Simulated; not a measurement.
Reactions of CH$_{5}$BBrN, SMILES `CNBBr`.

Calculated with an electronic-structure code (gas phase, PBE0-D4/def2-TZVP geometries, no zero-point term in ΔE). CCSD(T)/CBS is the MP2 limit (def2-TZVPP, def2-QZVPP) plus CCSD(T) − MP2 in def2-TZVPP, frozen cores. This one scheme is used for every species. Double bonds are as drawn, so ΔE can hold a change between cis and trans. DFT in def2-TZVPP. B3LYP here is the variant with VWN-RPA as its local correlation; programs differ in this. Triplets are unrestricted, without spin–orbit coupling. For Br, Ge outer-core shells are correlated without core-valence functions, which leaves a few kJ/mol of doubt a bond. Scalar relativity is left out up to krypton. Each species was taken in one conformer, which may not be the lowest.

```json
{"reaction": "`CNBBr` + NH₃ → `NBBr` + CH₃NH₂", "CCSD(T)/CBS(def2) (eV)": "0.15"}
{"reaction": "`CNBBr` → `NBBr` + `[CH2]` (triplet)", "CCSD(T)/CBS(def2) (eV)": "4.20"}
{"reaction": "`CNBBr` + HBr → `BrBBr` + CH₃NH₂", "CCSD(T)/CBS(def2) (eV)": "0.73"}
{"reaction": "`CNBBr` + `[GeH3]/[CH]=C\\Br` → `CN[BH][GeH3]` + `Br/C=C\\Br`", "CCSD(T)/CBS(def2) (eV)": "?"}
{"reaction": "`CNBBr` + `BN` → `BNBNC` + HBr", "CCSD(T)/CBS(def2) (eV)": "?"}
{"reaction": "`CNBBr` + `OCF` → `CNBOCF` + HBr", "CCSD(T)/CBS(def2) (eV)": "-0.20"}
{"reaction": "`CNBBr` + H–F → `CNBF` + HBr", "CCSD(T)/CBS(def2) (eV)": "-0.44"}
{"reaction": "`CNBBr` → `BBr` + `C=N`", "CCSD(T)/CBS(def2) (eV)": "2.84"}
{"reaction": "`CNBBr` + H₂S → `CNBS` + HBr", "CCSD(T)/CBS(def2) (eV)": "?"}
{"reaction": "`CNBBr` → `NBCBr`", "CCSD(T)/CBS(def2) (eV)": "0.56"}
```

Q: Fill in the missing values. (Best estimate.)

A: the program gave: `CNBBr` + `[GeH3]/[CH]=C\Br` → `CN[BH][GeH3]` + `Br/C=C\Br`: +1.42 eV; `CNBBr` + `BN` → `BNBNC` + HBr: +0.26 eV; `CNBBr` + H₂S → `CNBS` + HBr: +0.22 eV.

Largest T1 diagnostic: 0.013, for `BNBNC`.

Wall times of runs on species here (2 to 13 atoms): PBE0-D4/def2-TZVPP single point (21 runs), 0.15 to 4.7 s each on 2 to 4 threads; PBE0-D4/def2-TZVP relaxation (21 runs), 0.6 s to 2.6 min each on 2 to 4 threads; CCSD(T)/def2-QZVPP single point (10 runs), 0.75 to 42 s each on 2 threads, plus one NVIDIA H100 GPU for 2 of the runs; PBE0-D4/def2-TZVP vibrational analysis (18 runs), 1.2 s to 2.4 min each on 2 to 4 threads. They ran on various AMD EPYC, Arm Neoverse and Intel Xeon processors (where recorded). Some hosts and some GPUs were shared with other jobs. The program was a development build.
